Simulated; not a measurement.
Cartesian coordinates in Å:
```
F -1.7675 -0.6877 -1.4743
C -0.8171 -0.4049 -0.6318
N -0.3494 -1.1500 0.2895
Si 0.6731 0.2481 0.5693
O -0.2789 0.8248 -0.7673
H 2.1022 0.1337 0.2198
H 0.4376 1.0359 1.7947
```

Charge 0, multiplicity 1.

(1) List the PBE0/def2-TZVPP orbital energies in eV (the Gaussian-basis code of the program). (An estimate is asked.)

Answers

(1) The program gave: Occupied: -1804.36, -675.61, -524.03, -391.21, -283.54, -146.58, -101.30, -101.22, -101.19, -36.00, -30.88, -25.48, -18.58, -15.70, -15.12, -15.10, -13.74, -12.40, -12.03, -11.28, -10.32, -8.62, -8.62. Lowest empty: -0.80, 0.22, 0.43, 1.25, 2.64, 3.23, 3.98, 5.09.
